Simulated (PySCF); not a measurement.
**Correlation energy of Sb (antimony, neutral)**

[Kr] 4d10 5s1 5p4, high-spin 4P determinant (an excited configuration). All numbers are calculated (PySCF 2.14, a scalar-relativistic core potential, in aug-cc-pwCVTZ-PP with ECP28MDF (8s7p6d4f1g, 96 functions)). Frozen: 4s2 4p6 4d10; 5 electrons correlated.

| level | correlation energy (mhartree) |
| --- | --- |
| CCSD | -91.56 |
| (T) | -33.83 |
| CCSD(T) | -125.39 |

Diagnostics: T1 = 0.053, D1 = 0.1062, largest double amplitude 0.801.

**Question.** Is a single reference adequate?

**Answer.** Not fully. T1 exceeds 0.03, a sign that the reference determinant is poor. A double-excitation amplitude exceeds 0.15, a sign of near-degeneracy.
